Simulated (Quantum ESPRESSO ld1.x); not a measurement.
Values are calculated unless marked as measured or tabulated.
All-electron atom: Md V in [Rn] 5f11. Code: ld1.x of Quantum ESPRESSO 7.5. Model: Dirac Kohn-Sham, Engel-Vosko exchange with Perdew-Wang LDA correlation, spin-unpolarised, spherical densities, point nucleus; open shells fill j = l - 1/2 first.

Spin-orbit splittings of the eigenvalues, e(l+1/2) - e(l-1/2), with zeta = 2 splitting/(2l+1) and mean radii in bohr:

| shell | occ. | splitting (eV) | zeta (eV) | <r> j=l-1/2 | <r> j=l+1/2 |
|---|---|---|---|---|---|
| 2p | 6 | 6166 | 4111 | 0.03876 | 0.05032 |
| 3p | 6 | 1456 | 970.5 | 0.1188 | 0.1395 |
| 3d | 10 | 276.8 | 110.7 | 0.1196 | 0.1255 |
| 4p | 6 | 397.0 | 264.7 | 0.2712 | 0.3102 |
| 4d | 10 | 69.93 | 27.97 | 0.3036 | 0.3147 |
| 4f | 14 | 19.55 | 5.585 | 0.2970 | 0.3023 |
| 5p | 6 | 103.4 | 68.94 | 0.5726 | 0.6539 |
| 5d | 10 | 15.30 | 6.119 | 0.7117 | 0.7389 |
| 5f | 11 | 2.384 | 0.6811 | 0.9875 | 1.014 |
| 6p | 6 | 17.79 | 11.86 | 1.319 | 1.552 |

Timing: the calculation behind this needed 1.3 s (wall time) on one thread (processor not recorded).
